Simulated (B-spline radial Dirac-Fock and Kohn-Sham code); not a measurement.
## Th³⁶⁺: eigenvalues, ΔSCF and the reference

System: thorium as Th³⁶⁺ in the configuration [Kr] 4d10 4f8.

The density-functional columns are spherical, spin-unpolarised Dirac-Kohn-Sham results without Breit or QED terms: −ε is minus the orbital energy of the initial state and ΔSCF the difference of two total energies. The reference in the last column comes from ΔSCF Dirac-Fock with Breit, self-energy and vacuum polarisation, finite nucleus, configuration average. All numbers are from a radial finite-basis atomic code, in eV; a selection of levels is shown. For the 1s level of heavy atoms much of the gap between ΔSCF and the reference is the Breit and QED part, -681.3 eV here; for other levels the error of the functional can be larger.

```csv
level,LDA −ε,LDA ΔSCF,Dirac-Fock
K (1s),110892.8,111657.9,110981.6
L1 (2s),21600.4,21764.3,21803.9
L2 (2p1/2),20887.3,21095.3,21021.2
L3 (2p3/2),17456.2,17624.2,17626.7
M1 (3s),6363.2,6425.9,6490.5
M2 (3p1/2),6035.8,6102.4,6139.4
M3 (3p3/2),5244.6,5304.3,5348.6
M4 (3d3/2),4715.2,4784.2,4795.3
M5 (3d5/2),4552.3,4619.0,4635.1
N1 (4s),2467.9,2501.7,2537.8
N2 (4p1/2),2320.4,2354.4,2379.1
N3 (4p3/2),2097.6,2129.1,2155.8
N4 (4d3/2),1860.1,1892.3,1901.2
N5 (4d5/2),1816.7,1848.2,1858.1
"N6,7 (4f)",1506.4,1539.8,1538.1
```

Values without a named source are computed, but for edge energies of neutral atoms, which are taken from tables.
